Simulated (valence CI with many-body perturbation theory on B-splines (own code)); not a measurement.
Values are calculated unless marked as measured or tabulated.
## Sensitivity of CI+MBPT for Fr LXXIII

Level of theory: configuration interaction combined with many-body perturbation theory (CI+MBPT): five valence electrons over a frozen Dirac-Fock core [Ne], radial functions for each j: 6 s, 6 p, 5 d, 3 f, 1 g, with the one-electron correlation potential Σ1, the two-electron term Σ2, the three-electron term Σ3, Breit, model QED; selected CI, second order for the rest, scaled by the run's own slope (own B-spline code, finite nucleus).

The last digits are not significant, and no measured levels were compared; by estimate large intervals hold to a few tenths of a per cent, small ones and those within an open d or f shell to about a per cent. Among the levels kept, up to 810 cm⁻¹ of a level comes from second order outside the variational space, and about a tenth of that is noise between levels of different J, which matters for small intervals.

The reference run has the lowest level (3s^2 3p1/2^2 3p3/2) J=3/2 and an ionisation energy of 8954.90 eV. Its largest variational space holds 10000 state functions.

Levels are named by their leading jj configuration (3d3/2^4 stands for four electrons in 3d with j = 3/2), which in mixed levels can hold well under half, so a name can repeat and another be missing. Letters in brackets count levels of one name in rising energy.

Changed runs:
A. factor on the speed of light 1 → 100; QED terms on → off
B. correlating orbitals by l 3 3 3 2 1 → 5 3 4 1 2; scale of Σ1 1 → 0
C. QED terms on → off
D. correlating orbitals by l 3 3 3 2 1 → 2 2 1 1 0; natural orbitals for correlation on → off (bad on purpose)

Excitation energies of the reference run in cm⁻¹, and shifts in cm⁻¹:

| Level | Reference | B | C | D |
| --- | --- | --- | --- | --- |
| (3s^2 3p1/2^2 3d3/2) J=3/2 | 2284520 | +2510 | +15247 | +744 |
| (3s^2 3p1/2^2 3d5/2) J=5/2 | 3810350 | +612 | +11828 | +860 |
| (3s^2 3p1/2 3p3/2^2) J=3/2 | 6171700 | -2378 | -4334 | -1505 |
| (3s^2 3p1/2 3p3/2^2) J=5/2 | 6283220 | -2371 | -4266 | -833 |
| (3s^2 3p1/2 3p3/2^2) J=1/2 | 6437940 | -2353 | -4230 | -413 |
| (3s 3p1/2^2 3p3/2^2) J=5/2 | 8013110 | +205 | +57678 | -1478 |
| (3s 3p1/2^2 3p3/2^2) J=3/2 | 8275070 | +188 | +38055 | -799 |
| (3s 3p1/2^2 3p3/2^2) J=1/2 | 8320970 | +226 | +50618 | -472 |
| (3s^2 3p1/2 3p3/2 3d3/2) J=5/2 [a] | 8422710 | +87 | +11304 | -846 |
| (3s^2 3p1/2 3p3/2 3d3/2) J=1/2 [a] | 8460760 | +95 | +12395 | -1078 |
| (3s^2 3p1/2 3p3/2 3d3/2) J=3/2 [a] | 8471300 | +122 | +18276 | -814 |
| (3s^2 3p1/2 3p3/2 3d3/2) J=7/2 | 8541440 | +90 | +10826 | +45 |
| Ionisation energy (eV) | 8954.90 | -0.98 | +1.44 | -0.63 |

Run A ends with another lowest level, (3s^2 3p1/2 3p3/2^2) J=3/2, and an ionisation energy of 8766.07 eV.

Time and hardware: 5 timed runs behind this took 9.7 to 14 s of wall time each (median 13 s), on one thread of Intel Xeon 6975P-C (Granite Rapids). The hosts were shared, so the times are rough.
